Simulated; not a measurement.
Ionisation ladder of europium, from Eu to Eu21+. Each ion is in the ground configuration listed by NIST, and IE = E(next ion) - E(this ion). Calculated with a radial shooting solver on a logarithmic mesh with Libxc functionals: scalar-relativistic Kohn-Sham, PBEsol, spin-polarised, spherical densities, finite nucleus; open shells are filled with parallel spins first (spin-orbit coupling, left out, can overturn this in heavy ions); Fermi nuclear charge, rms radius 5.1115 fm.

Eu: configuration [Xe] 4f7 6s2; E (hartree) -10839.8432; IE, Delta-SCF (eV) 5.586; -e(HOMO) (eV) 3.478; HOMO 6s down; <r> HOMO (bohr) 4.35; IE, NIST (eV) 5.670; kind exp.; error (eV) -0.085
Eu+: configuration [Xe] 4f7 6s1; E (hartree) -10839.6379; IE, Delta-SCF (eV) 11.464; -e(HOMO) (eV) 8.957; HOMO 6s up; <r> HOMO (bohr) 3.79; IE, NIST (eV) 11.24; kind semi-emp.; error (eV) +0.224
Eu2+: configuration [Xe] 4f7; E (hartree) -10839.2166; IE, Delta-SCF (eV) 26.031; -e(HOMO) (eV) 17.651; HOMO 4f up; <r> HOMO (bohr) 0.937; IE, NIST (eV) 24.84; kind semi-emp.; error (eV) +1.191
Eu3+: configuration [Xe] 4f6; E (hartree) -10838.2600; IE, Delta-SCF (eV) 44.496; -e(HOMO) (eV) 34.805; HOMO 4f up; <r> HOMO (bohr) 0.866; IE, NIST (eV) 42.9; kind semi-emp.; error (eV) +1.556
Eu4+: configuration [Xe] 4f5; E (hartree) -10836.6247; IE, Delta-SCF (eV) 71.939; -e(HOMO) (eV) 54.476; HOMO 4f up; <r> HOMO (bohr) 0.816
Eu5+: configuration [Kr] 4d10 4f5 5s2 5p5; E (hartree) -10833.9810; IE, Delta-SCF (eV) 85.818; -e(HOMO) (eV) 70.820; HOMO 4f up; <r> HOMO (bohr) 0.804; IE, NIST (eV) 89; kind theory; error (eV) -3.182
Eu6+: configuration [Kr] 4d10 4f5 5s2 5p4; E (hartree) -10830.8273; IE, Delta-SCF (eV) 99.836; -e(HOMO) (eV) 87.882; HOMO 4f up; <r> HOMO (bohr) 0.793; IE, NIST (eV) 105; kind theory; error (eV) -5.164
Eu7+: configuration [Kr] 4d10 4f5 5s2 5p3; E (hartree) -10827.1584; IE, Delta-SCF (eV) 120.65; -e(HOMO) (eV) 105.61; HOMO 4f up; <r> HOMO (bohr) 0.783; IE, NIST (eV) 120; kind theory; error (eV) +0.6
Eu8+: configuration [Kr] 4d10 4f5 5s2 5p2; E (hartree) -10822.7247; IE, Delta-SCF (eV) 136.28; -e(HOMO) (eV) 123.73; HOMO 4f up; <r> HOMO (bohr) 0.771; IE, NIST (eV) 144; kind theory; error (eV) -7.7
Eu9+: configuration [Kr] 4d10 4f5 5s2 5p1; E (hartree) -10817.7166; IE, Delta-SCF (eV) 152.07; -e(HOMO) (eV) 142.39; HOMO 4f up; <r> HOMO (bohr) 0.758; IE, NIST (eV) 161; kind theory; error (eV) -8.9
Eu10+: configuration [Kr] 4d10 4f5 5s2; E (hartree) -10812.1282; IE, Delta-SCF (eV) 175.09; -e(HOMO) (eV) 161.54; HOMO 4f up; <r> HOMO (bohr) 0.746; IE, NIST (eV) 183; kind theory; error (eV) -7.9
Eu11+: configuration [Kr] 4d10 4f4 5s2; E (hartree) -10805.6938; IE, Delta-SCF (eV) 203.14; -e(HOMO) (eV) 188.84; HOMO 4f up; <r> HOMO (bohr) 0.719; IE, NIST (eV) 213; kind theory; error (eV) -9.9
Eu12+: configuration [Kr] 4d10 4f3 5s2; E (hartree) -10798.2285; IE, Delta-SCF (eV) 232.64; -e(HOMO) (eV) 217.63; HOMO 4f up; <r> HOMO (bohr) 0.695; IE, NIST (eV) 243; kind theory; error (eV) -10.4
Eu13+: configuration [Kr] 4d10 4f2 5s2; E (hartree) -10789.6792; IE, Delta-SCF (eV) 260.28; -e(HOMO) (eV) 247.83; HOMO 4f up; <r> HOMO (bohr) 0.674; IE, NIST (eV) 263; kind theory; error (eV) -2.7
Eu14+: configuration [Kr] 4d10 4f2 5s1; E (hartree) -10780.1139; IE, Delta-SCF (eV) 282.51; -e(HOMO) (eV) 271.55; HOMO 4f up; <r> HOMO (bohr) 0.667; IE, NIST (eV) 281; kind theory; error (eV) +1.5
Eu15+: configuration [Kr] 4d10 4f2; E (hartree) -10769.7317; IE, Delta-SCF (eV) 311.40; -e(HOMO) (eV) 295.04; HOMO 4f up; <r> HOMO (bohr) 0.658; IE, NIST (eV) 311; kind theory; error (eV) +0.4
Eu16+: configuration [Kr] 4d10 4f1; E (hartree) -10758.2879; IE, Delta-SCF (eV) 344.91; -e(HOMO) (eV) 327.94; HOMO 4f up; <r> HOMO (bohr) 0.640; IE, NIST (eV) 344.4; kind semi-emp.; error (eV) +0.5
Eu17+: configuration [Kr] 4d10; E (hartree) -10745.6129; IE, Delta-SCF (eV) 521.30; -e(HOMO) (eV) 503.72; HOMO 4d; <r> HOMO (bohr) 0.602; IE, NIST (eV) 518; kind theory; error (eV) +3.3
Eu18+: configuration [Kr] 4d9; E (hartree) -10726.4556; IE, Delta-SCF (eV) 557.25; -e(HOMO) (eV) 539.41; HOMO 4d down; <r> HOMO (bohr) 0.594; IE, NIST (eV) 553; kind theory; error (eV) +4.3
Eu19+: configuration [Kr] 4d8; E (hartree) -10705.9769; IE, Delta-SCF (eV) 593.74; -e(HOMO) (eV) 575.65; HOMO 4d down; <r> HOMO (bohr) 0.587; IE, NIST (eV) 590; kind theory; error (eV) +3.7
Eu20+: configuration [Kr] 4d7; E (hartree) -10684.1572; IE, Delta-SCF (eV) 630.72; -e(HOMO) (eV) 612.40; HOMO 4d down; <r> HOMO (bohr) 0.581; IE, NIST (eV) 630; kind theory; error (eV) +0.7
Eu21+: configuration [Kr] 4d6; E (hartree) -10660.9787; IE, Delta-SCF (eV) 668.12; -e(HOMO) (eV) 649.61; HOMO 4d down; <r> HOMO (bohr) 0.574; IE, NIST (eV) 667; kind theory; error (eV) +1.1

Reference values: NIST Atomic Spectra Database (exp. = measured, semi-emp. = semi-empirical, theory = theoretical value adopted there). Errors are taken from the NIST values before rounding. The ionisation energy per charge of the ion left behind rises most, in proportion, at Eu2+ ([Xe] 4f7), from 5.732 to 8.677 eV. Against the entries that are not theoretical the mean signed error is +1.8 % and the largest +4.8 %. Open shells are spherical and high-spin; term and fine-structure splittings are not resolved. Spin-orbit splitting is averaged out at the scalar-relativistic level. No tabulated value is given for the 4+ ions of Nd, Pm and Eu to Yb, where it belongs to another shell than the one emptied here.

Timing: 23 timed runs behind this needed 0.16 to 2.7 s of wall time each (median 0.2 s), on one thread (processor not recorded).
